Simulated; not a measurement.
The structure below was handed to an optimiser as a first guess. C2H3FSi2, drawn as [CH][Si@]1(F)C=[SiH]1.

```xyz
8

F     -0.8981     1.9569    -0.5123
C     -1.8511    -0.8535     0.2978
Si     1.2939     0.0292     0.6042
C      0.8916    -0.3392    -1.1160
Si    -0.4997     0.3731    -0.0930
H     -2.4187    -0.5056     1.1850
H      2.2597     0.0525     1.7127
H      1.2223    -0.7135    -2.0784
```
Charge 0, spin multiplicity 1.

### Question
Describe the outcome of relaxing it with PBE0/def2-TZVP, restricted.

### Answer
After 16 energy evaluations the energy has fallen by 451.3 kJ/mol and it rearranges. Against the intended bonding: Newly counted as bonds: C2–Si3 (3.28 → 1.77 Å). The end point (C2v): minimum.

Final geometry:
Distances (Å): F1–Si5 1.578, C2–Si3 1.772, C2–Si5 1.758, C2–H6 1.074, Si3–C4 1.772, Si3–Si5 2.294, Si3–H7 1.482, C4–Si5 1.759, C4–H8 1.074; angles (°): Si3–C2–Si5 81.0, Si3–C2–H6 138.8, Si5–C2–H6 140.2, C2–Si3–C4 98.5, C2–Si3–Si5 49.2, C2–Si3–H7 130.8, C4–Si3–Si5 49.2, C4–Si3–H7 130.8, Si5–Si3–H7 179.9, Si3–C4–Si5 81.0, Si3–C4–H8 138.8, Si5–C4–H8 140.2, F1–Si5–C2 130.3, F1–Si5–Si3 179.9, F1–Si5–C4 130.2, C2–Si5–Si3 49.7, C2–Si5–C4 99.5, Si3–Si5–C4 49.7.

Another start of this set ends 72.1 kJ/mol lower at this level (F[SiH2]C1=C[Si]1, a silacyclopropenylidene; Cs). Bonds are judged by distance (1.2 times the sum of covalent radii, 1.32 for bridging hydrogen, 1.5 where pieces are held stiffly; atoms across a flat four-ring of two O, N, S or halogen bridges, and doubly bridged s-block atoms, are not joined).
